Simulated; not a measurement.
Reactions of C2H4FNSi (`F[SiH]1C=NC1`).

Calculated with an electronic-structure code (gas phase, PBE0-D4/def2-TZVP geometries, no zero-point term in ΔE). CBS: MP2 limit from def2 TZ/QZ plus the TZ coupled-cluster correction, frozen cores. This one scheme is used for every species, atoms too. No spin–orbit coupling; open shells (•) take unrestricted orbitals. Spin–orbit coupling would lower the free atoms: a little for C, F, Si. For Br, Ge outer-core shells are correlated without core-valence functions, so the limit isn't a true one: a few kJ/mol of doubt a bond, and 10 to 20 or more in all where bonds break to atoms. Scalar relativity is left out up to krypton. Each species was taken in one conformer, which may not be the lowest. Close contacts that the SMILES don't draw, and that count in the energies: N···Si 2.33 Å in `F[SiH]1C=NC1`; N···Si 2.35 Å in `Br[SiH]1C=NC1`.

(1) Order these by ΔE at CCSD(T)/CBS, lowest first. (An estimate is asked.)
A. `F[SiH]1C=NC1` → `N=C=C(F)[SiH3]`
B. `F[SiH]1C=NC1` → `C[SiH]1N=C1F`
C. `F[SiH]1C=NC1` → `FC1C=N[SiH2]1`
D. `F[SiH]1C=NC1` → `FC1=C([SiH3])N1`
E. `F[SiH]1C=NC1` → `FC1=N[SiH2]C1`
F. `F[SiH]1C=NC1` + `C=C(O)Br` → `Br[SiH]1C=NC1` + `C=C(O)F`
G. `F[SiH]1C=NC1` → 2 C• + F• + 4 H• + N• + Si•
H. `F[SiH]1C=NC1` + `C#[C][GeH2][CH3]` → `C1=NC[SiH2]1` + `[CH3][GeH2][C]#CF`

Largest T1 diagnostic: 0.015, for `N=C=C(F)[SiH3]`.

Answers

(1) F (+0.39 eV), E (+0.93 eV), B (+1.57 eV), C (+1.82 eV), A (+2.65 eV), H (+2.92 eV), D (+4.29 eV), G (+37.17 eV).

Wall-clock times of runs on species here (7 to 10 atoms): PBE0-D4/def2-TZVP relaxation (12 runs), 13 s to 2.6 min each; PBE0-D4/def2-TZVP vibrational analysis (11 runs), 56 s to 3.3 min each. They ran on 2 to 4 threads of various AMD EPYC, Arm Neoverse and Intel Xeon processors. The hosts were shared with other jobs. The program was a development build.
